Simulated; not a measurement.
Gas-phase electronic energies from the program, PBE0-D4/def2-TZVP geometries. CCSD(T)/CBS is the MP2 limit (def2-TZVPP, def2-QZVPP) plus CCSD(T) − MP2 in def2-TZVPP, frozen cores. This one scheme is used for every species. DFT in def2-TZVPP. For Ga outer-core shells are correlated without core-valence functions, which leaves a few kJ/mol of doubt a bond. Scalar relativity is left out up to krypton. Each species was taken in one conformer, which may not be the lowest.

`C[O][Ga]([CH3])[SH]` + H₂ → `C[O][GaH][SH]` + CH₄  (hydrogenolysis of a Ga–C bond)

```
        level  ΔE (kJ/mol)
      LC-ωPBE        -35.7
MP2/CBS(def2)        -20.2
```

(1) What does CCSD(T)/CBS give? (Best estimate.)

(2) What do rigid-rotor, harmonic-oscillator terms from PBE0-D4/def2-TZVP frequencies (298.15 K, 1 bar) make of the CCSD(T)/CBS value? (Best estimate.)

Largest T1 diagnostic among the species: 0.014.

Answers

(1) The calculation gave: -26.3 kJ/mol. The listed levels differ from it by -9.4, 6.1 kJ/mol.

(2) The calculation gave: ΔZPE = +15.1 kJ/mol, ΔH = -15.7 kJ/mol, ΔS = 4 J/(mol·K), ΔG = -16.8 kJ/mol. Modes under 50 cm⁻¹ make the entropy rough.

From BLYP to BHLYP (50 % exact exchange), in def2-TZVPP and without D4, ΔE moves by −4.2 kJ/mol. Leaving LDA and LC-ωPBE aside and taking each functional with its dispersion term where it has one, the values, not all of them listed here, spread over 18.1 kJ/mol, from B97M-V to revPBE-D4. In def2-TZVPP, CCSD(T) changes the Hartree–Fock value by +23.8 kJ/mol (the triples alone add +3.9 kJ/mol) and MP2 changes it by +29.9 kJ/mol.

CCSD(T)/CBS has its own doubt, a few kJ/mol and more with outer-core shells, so smaller differences from it don't rank the levels.

Wall-clock times of runs on species here (2 to 12 atoms): revPBE-D4/def2-TZVPP single point (4 runs), 0.1 to 19 s each on 2 to 4 threads, plus one NVIDIA H100 GPU for one of the runs; PBE0-D4/def2-TZVP vibrational analysis (4 runs), 0.15 s to 3.4 min each on 2 to 4 threads, plus one NVIDIA H100 GPU for one of the runs. The processor wasn't recorded. Some GPUs were shared with other jobs. The program was a development build.
